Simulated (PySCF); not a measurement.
Positional isomers: pyridine boryl. All species are isolated molecules in the gas phase. One relaxed conformer stands for each flexible species; it need not be the lowest. Strings in code marks are SMILES.

All values below come from M06-2X/def2-TZVP // B3LYP-D3(BJ)/def2-SVP (PySCF). Delta-SCF ions had no search for a lower state. 

```json
[
 {"species": "`c1cccnc1B`", "LUMO (eV)": "-1.46", "HOMO (eV)": "?", "vertical ionisation energy (Delta-SCF) (eV)": "9.51"},
 {"species": "`n1cccc(c1)B`", "LUMO (eV)": "-1.48", "HOMO (eV)": "-8.97", "vertical ionisation energy (Delta-SCF) (eV)": "9.74"},
 {"species": "`Bc1ccncc1`", "LUMO (eV)": "-1.71", "HOMO (eV)": "?", "vertical ionisation energy (Delta-SCF) (eV)": "9.85"}
]
```

What belongs in the gaps?


- `c1cccnc1B`, HOMO (eV): -8.78
- `Bc1ccncc1`, HOMO (eV): -8.88
